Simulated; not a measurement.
Born–Oppenheimer molecular dynamics of BFH4O2 (8 atoms, charge 0, multiplicity 1). It starts at the highest image of a converged band. Of that band: The profile has 2 maxima (images 3, 5) with wells between them (image 4): this band takes more than one step, which may be the mechanism or a detour left from its start path. A vibrational analysis at the climbing image gives one clearly imaginary mode, 961i cm⁻¹: a first-order saddle point.

All numbers below come from an electronic-structure code, RKS B3LYP-D4/def2-SVP.

| Property | Result |
| --- | --- |
| ensemble | NVE (velocity Verlet) |
| time step | 0.5 fs |
| steps asked | 200 |
| starting velocities drawn for | 300 K |
| seed | 11178 |

Frames 1 fs apart, positions in Å, forces in eV/Å.

Velocities at 65 fs (Å/ps):

```
B 7.48 4.06 -1.15
O 2.61 -10.70 13.45
H 11.52 -12.54 18.05
H -21.89 -2.56 -6.18
O -5.00 -3.28 -1.46
H -2.11 -36.54 -5.92
F -0.88 12.98 -10.04
H -13.09 -14.59 5.33
```

```xyz
8
Properties=species:S:1:pos:R:3:forces:R:3 time_fs=65 energy_less_start_eV=-0.510 T=957
B -0.065 0.486 -0.265 0.88 3.70 0.51
O 0.068 -0.491 2.220 -1.32 -0.39 -1.81
H -0.858 -0.784 2.331 0.53 0.11 -0.08
H 1.105 0.391 -0.260 0.66 -0.95 -0.22
O -0.984 -0.376 -0.536 -1.14 -3.10 -0.48
H -1.907 -0.356 -0.289 -0.12 0.63 -0.09
F -0.417 1.798 -0.144 -0.23 -0.31 0.31
H 0.376 -0.393 3.094 0.74 0.31 1.87
8
Properties=species:S:1:pos:R:3:forces:R:3 time_fs=66 energy_less_start_eV=-0.502 T=948
B -0.057 0.491 -0.266 -0.67 3.37 0.31
O 0.070 -0.502 2.232 -0.94 -0.27 -1.90
H -0.844 -0.796 2.348 0.03 -0.04 -0.13
H 1.087 0.384 -0.267 1.33 -0.96 -0.19
O -0.989 -0.380 -0.537 -0.26 -2.48 -0.36
H -1.910 -0.389 -0.295 -0.29 0.67 -0.01
F -0.418 1.811 -0.154 -0.08 -0.65 0.29
H 0.366 -0.406 3.109 0.87 0.35 1.99
8
Properties=species:S:1:pos:R:3:forces:R:3 time_fs=67 energy_less_start_eV=-0.535 T=990
B -0.050 0.500 -0.266 -1.83 2.87 0.09
O 0.072 -0.513 2.244 -0.03 0.03 -0.79
H -0.830 -0.808 2.365 -0.53 -0.22 -0.13
H 1.081 0.368 -0.276 1.61 -0.90 -0.15
O -0.995 -0.386 -0.539 0.48 -1.81 -0.18
H -1.916 -0.416 -0.301 -0.31 0.70 0.03
F -0.419 1.824 -0.164 0.08 -0.92 0.28
H 0.365 -0.415 3.142 0.53 0.24 0.86
8
Properties=species:S:1:pos:R:3:forces:R:3 time_fs=68 energy_less_start_eV=-0.565 T=1028
B -0.044 0.511 -0.267 -2.31 2.22 -0.13
O 0.074 -0.524 2.255 0.74 0.29 0.62
H -0.822 -0.823 2.380 -0.83 -0.32 -0.11
H 1.091 0.343 -0.287 1.30 -0.72 -0.11
O -1.000 -0.392 -0.541 0.97 -1.16 0.02
H -1.925 -0.437 -0.307 -0.17 0.74 0.02
F -0.420 1.836 -0.173 0.23 -1.14 0.27
H 0.369 -0.423 3.183 0.07 0.09 -0.58
8
Properties=species:S:1:pos:R:3:forces:R:3 time_fs=69 energy_less_start_eV=-0.570 T=1034
B -0.041 0.524 -0.268 -2.21 1.45 -0.35
O 0.076 -0.535 2.267 0.91 0.37 1.60
H -0.820 -0.841 2.394 -0.67 -0.27 -0.12
H 1.113 0.312 -0.298 0.54 -0.43 -0.06
O -1.004 -0.400 -0.543 1.27 -0.59 0.23
H -1.935 -0.450 -0.313 0.05 0.77 -0.01
F -0.421 1.847 -0.183 0.36 -1.28 0.28
H 0.373 -0.429 3.219 -0.27 -0.03 -1.57
8
Properties=species:S:1:pos:R:3:forces:R:3 time_fs=70 energy_less_start_eV=-0.555 T=1015
B -0.039 0.539 -0.269 -1.84 0.61 -0.56
O 0.078 -0.545 2.280 0.51 0.26 1.94
H -0.825 -0.861 2.407 -0.15 -0.09 -0.17
H 1.140 0.276 -0.310 -0.32 -0.05 0.01
O -1.008 -0.408 -0.545 1.48 -0.07 0.41
H -1.944 -0.456 -0.319 0.25 0.80 -0.05
F -0.422 1.858 -0.192 0.46 -1.36 0.29
H 0.375 -0.436 3.240 -0.38 -0.08 -1.87
8
Properties=species:S:1:pos:R:3:forces:R:3 time_fs=71 energy_less_start_eV=-0.528 T=980
B -0.039 0.554 -0.270 -1.48 -0.23 -0.75
O 0.081 -0.555 2.293 -0.16 0.04 1.61
H -0.832 -0.882 2.418 0.42 0.11 -0.23
H 1.164 0.240 -0.322 -1.03 0.32 0.07
O -1.011 -0.415 -0.546 1.67 0.39 0.55
H -1.951 -0.454 -0.326 0.34 0.80 -0.07
F -0.422 1.868 -0.201 0.51 -1.38 0.30
H 0.374 -0.444 3.244 -0.28 -0.05 -1.48
8
Properties=species:S:1:pos:R:3:forces:R:3 time_fs=72 energy_less_start_eV=-0.489 T=929
B -0.041 0.569 -0.272 -1.23 -0.99 -0.92
O 0.084 -0.566 2.308 -0.82 -0.20 0.58
H -0.834 -0.902 2.427 0.77 0.23 -0.27
H 1.178 0.207 -0.334 -1.47 0.64 0.13
O -1.013 -0.423 -0.547 1.88 0.81 0.65
H -1.955 -0.444 -0.333 0.31 0.79 -0.07
F -0.422 1.878 -0.210 0.53 -1.34 0.31
H 0.370 -0.452 3.234 0.03 0.06 -0.42
8
Properties=species:S:1:pos:R:3:forces:R:3 time_fs=73 energy_less_start_eV=-0.434 T=859
B -0.043 0.583 -0.275 -1.11 -1.64 -1.04
O 0.086 -0.577 2.323 -1.25 -0.38 -0.87
H -0.830 -0.920 2.434 0.78 0.24 -0.25
H 1.179 0.180 -0.344 -1.64 0.88 0.18
O -1.014 -0.430 -0.548 2.07 1.17 0.72
H -1.956 -0.427 -0.341 0.19 0.76 -0.06
F -0.422 1.887 -0.219 0.51 -1.28 0.32
H 0.366 -0.459 3.220 0.46 0.24 1.01
8
Properties=species:S:1:pos:R:3:forces:R:3 time_fs=74 energy_less_start_eV=-0.399 T=815
B -0.047 0.595 -0.279 -1.11 -2.13 -1.13
O 0.088 -0.587 2.338 -1.18 -0.37 -1.96
H -0.818 -0.935 2.438 0.42 0.11 -0.17
H 1.164 0.161 -0.352 -1.56 1.03 0.21
O -1.013 -0.437 -0.549 2.15 1.47 0.77
H -1.956 -0.403 -0.349 0.08 0.71 -0.06
F -0.422 1.895 -0.228 0.46 -1.19 0.33
H 0.367 -0.464 3.216 0.75 0.37 2.02
8
Properties=species:S:1:pos:R:3:forces:R:3 time_fs=75 energy_less_start_eV=-0.431 T=856
B -0.051 0.606 -0.284 -1.25 -2.44 -1.17
O 0.089 -0.598 2.351 -0.43 -0.08 -1.82
H -0.802 -0.950 2.441 -0.18 -0.13 -0.04
H 1.134 0.152 -0.359 -1.23 1.06 0.22
O -1.012 -0.442 -0.549 2.06 1.74 0.83
H -1.954 -0.372 -0.358 0.04 0.64 -0.09
F -0.421 1.902 -0.237 0.38 -1.11 0.33
H 0.374 -0.465 3.230 0.60 0.32 1.75
8
Properties=species:S:1:pos:R:3:forces:R:3 time_fs=76 energy_less_start_eV=-0.493 T=935
B -0.057 0.614 -0.290 -1.55 -2.54 -1.17
O 0.089 -0.609 2.363 0.65 0.38 -0.70
H -0.788 -0.966 2.443 -0.74 -0.35 0.10
H 1.092 0.154 -0.363 -0.63 0.97 0.21
O -1.009 -0.447 -0.548 1.77 1.98 0.89
H -1.952 -0.335 -0.368 0.13 0.53 -0.14
F -0.420 1.909 -0.245 0.29 -1.05 0.32
H 0.387 -0.464 3.261 0.08 0.09 0.48
```

Of the whole run (100 fs, mean temperature of the second half 991 K): The conserved energy stayed within 0.24 meV per atom of its start (net change 0.093 meV per atom), so the integration is sound. The kinetic energy rose, since the run started high on the potential surface and went downhill. It ends in pieces (BFH2O + H2O), so much of that is their flight and rotation, not heat. A run of 0.1 ps of so small a system gives no equilibrium averages. The orbitals stay closed-shell, which can raise the energy where a bond breaks towards radicals; this wasn't checked here.

The run took 4.2 min on 2 threads of Arm Neoverse V1, on a shared host, peak memory 0.16 GiB.
